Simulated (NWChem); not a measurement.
Species: GaH3SF2; SMILES of its parts S.[F][GaH][F]

```xyz
7

Ga    -0.3588     0.6321     0.0000
H     -1.8605     1.0035     0.0000
F      0.6472     0.7656     1.4476
F      0.6472     0.7656    -1.4476
S     -0.0259    -1.9371     0.0000
H      0.8732    -1.6938     0.9830
H      0.8732    -1.6938    -0.9830
```
Atoms are numbered in this order, from 1.

Computed with NWChem. Medium grid unless said otherwise, to which SCAN and Minnesota functionals are sensitive. Geometry: optimised at PBE0/def2-SVP. B3LYP is NWChem's, with the RPA form of VWN correlation.

Task: Order these by “highest occupied level (eV)”, lowest first: N12/def2-SVP; B3LYP/def2-SVP; PW6B95/def2-SVP; SCAN/def2-SVP; LC-BLYP (range parameter 0.33 per bohr)/def2-SVP.

Result: LC-BLYP (range parameter 0.33 per bohr)/def2-SVP (-11.07), PW6B95/def2-SVP (-9.05), B3LYP/def2-SVP (-8.66), SCAN/def2-SVP (-7.86), N12/def2-SVP (-7.38)
